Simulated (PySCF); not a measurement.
# Correlation energy of I²⁺ (iodine, charge +2)

[Kr] 4d10 5s1 5p4, high-spin 4P determinant (an excited configuration). All numbers are calculated (PySCF 2.14, the spin-free X2C one-electron Hamiltonian (Gaussian nucleus), in x2c-TZVPPall with one added diffuse shell each of s, p, d, f type (9s7p5d3f, 76 functions)). Frozen: [Ar] 3d10; 23 electrons correlated.

```
  level  correlation energy (mhartree)
   CCSD                        -510.25
    (T)                         -13.44
CCSD(T)                        -523.69
```

Diagnostics: T1 = 0.0072, D1 = 0.0377, largest double amplitude 0.157.

A double-excitation amplitude exceeds 0.15, a sign of near-degeneracy.

Cost of the coupled-cluster step: 61 s of wall time on 1 thread of Neoverse-V1 (shared host), for 23 correlated electrons.

This basis was not built for core-valence correlation, so the inner-shell part is incomplete.
